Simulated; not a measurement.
All-electron atom: the radium ion Ra58+ in [Ar] 3d10 4s2 (the NIST ground configuration). All-electron calculation, scalar-relativistic Kohn-Sham, exchange-only LDA, spin-polarised, spherical densities, point nucleus. Program: a radial shooting solver on a logarithmic mesh with Libxc functionals.

Radial electron density D(r) = 4 pi r^2 rho(r):

| r (bohr) | D(r) (e/bohr) |
|---|---|
| 0.00165 | 33.91 |
| 0.002081 | 44.78 |
| 0.002624 | 57.94 |
| 0.003336 | 73.64 |
| 0.004207 | 89.88 |
| 0.005348 | 105.9 |
| 0.006744 | 118.2 |
| 0.008573 | 124.7 |
| 0.01081 | 123.4 |
| 0.01374 | 116.0 |
| 0.01733 | 109.0 |
| 0.02204 | 111.3 |
| 0.02779 | 128.1 |
| 0.03533 | 153.2 |
| 0.04455 | 166.2 |
| 0.05618 | 154.1 |
| 0.07142 | 128.8 |
| 0.09007 | 123.3 |
| 0.1145 | 140.0 |
| 0.1444 | 136.3 |
| 0.1836 | 90.50 |
| 0.2315 | 42.33 |
| 0.2943 | 17.91 |
| 0.3712 | 7.668 |
| 0.4718 | 1.809 |
| 0.595 | 0.1762 |
| 0.7564 | 0.004637 |

D(r) has 3 maxima, at r = 0.00921, 0.0449, 0.127 bohr, and minima at 0.0189, 0.0838 bohr, inside which lie 1.89, 11.03 electrons.

The run behind this took 0.18 s on one thread (processor not recorded).
